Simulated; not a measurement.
Cartesian coordinates in Å:
```
C -1.797 -0.625 0.885
N -0.683 0.297 0.931
C 0.220 0.209 0.038
C 0.218 -0.798 -1.082
Si 1.638 1.447 0.171
H -2.489 -0.398 1.696
H -2.344 -0.559 -0.064
H -1.466 -1.665 0.995
H 0.198 -1.818 -0.685
H -0.674 -0.680 -1.706
H 1.095 -0.700 -1.723
H 1.442 2.341 1.335
H 1.715 2.242 -1.087
H 2.926 0.708 0.297
```

The species carries charge 0 and has multiplicity 1.

Q: List the PBE0/def2-TZVPP orbital energies in eV (the Gaussian-basis code of the program). (An estimate is asked.)

A: The calculation gave: Occupied: -1802.29, -391.29, -279.21, -278.64, -278.37, -144.66, -99.32, -99.31, -99.31, -25.83, -20.91, -19.48, -15.87, -14.11, -12.92, -12.77, -12.56, -11.48, -11.20, -9.78, -9.63, -9.39, -8.27, -6.84. Lowest empty: -0.60, 0.78, 1.21, 1.55, 1.78, 2.01, 2.70, 2.88.
